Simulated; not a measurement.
Reactions of CH$_{7}$AlFNSi (`N[SiH](F)[CH2][AlH2]`).

Isolated molecules relaxed with PBE0-D4/def2-TZVP; ΔE leaves out vibrations. CBS: MP2 limit from def2 TZ/QZ plus the TZ coupled-cluster correction, frozen cores. This one scheme is used for every species. def2 core potentials past Kr. For I, Sn outer-core shells are correlated without core-valence functions, which leaves a few kJ/mol of doubt a bond. One conformer a species, not always the lowest. Close contacts that the SMILES don't draw, and that count in the energies: Al···F 2.03 Å in `N[SiH](F)[CH2][AlH2]`; Al···I 2.94 Å in `C=C(I)[CH2][AlH2]`.

Q: Order these by ΔE at CCSD(T)/CBS, lowest first. (Best estimate.)
A. `N[SiH](F)[CH2][AlH2]` + `N[SiH2]N` → `N[SiH2]N[CH2][AlH2]` + `N[SiH2]F`
B. `N[SiH](F)[CH2][AlH2]` + `BO` → `BO[CH2][AlH2]` + `N[SiH2]F`
C. `N[SiH](F)[CH2][AlH2]` + `[OH][SnH3]` → `N[SiH](F)[O][SnH3]` + `[CH3][AlH2]`
D. `N[SiH](F)[CH2][AlH2]` + `C=C(S)I` → `N[SiH](F)S` + `C=C(I)[CH2][AlH2]`
E. `N[SiH](F)[CH2][AlH2]` + `C[Si](N)(Cl)Cl` → `N[SiH](F)[Si](N)(Cl)Cl` + `C[CH2][AlH2]`
F. `N[SiH](F)[CH2][AlH2]` + `F[SiH](F)[SiH3]` → `F[SiH2][CH2][AlH2]` + `N[Si](F)(F)[SiH3]`
G. `N[SiH](F)[CH2][AlH2]` + `C[SiH2]OP` → `C[SiH](N)[CH2][AlH2]` + `F[SiH2]OP`
H. `N[SiH](F)[CH2][AlH2]` + CH₃SH → `CS[SiH](N)F` + `[CH3][AlH2]`

A: C (-97.8 kJ/mol), D (-57.5 kJ/mol), H (-21.3 kJ/mol), F (+17.1 kJ/mol), G (+37.0 kJ/mol), E (+127.6 kJ/mol), A (+148.2 kJ/mol), B (+159.4 kJ/mol).

Largest T1 diagnostic: 0.014, for `BO[CH2][AlH2]`.

Wall-clock times of runs on species here (5 to 15 atoms): PBE0-D4/def2-TZVP relaxation (23 runs), 2.7 s to 2.4 min each on 2 to 4 threads, plus one NVIDIA H100 GPU for 2 of the runs; PBE0-D4/def2-TZVP vibrational analysis (17 runs), 7.5 s to 5 min each on 2 to 4 threads. They ran on various AMD EPYC, Arm Neoverse and Intel Xeon processors (where recorded). Some hosts and some GPUs were shared, and the program was a development build.
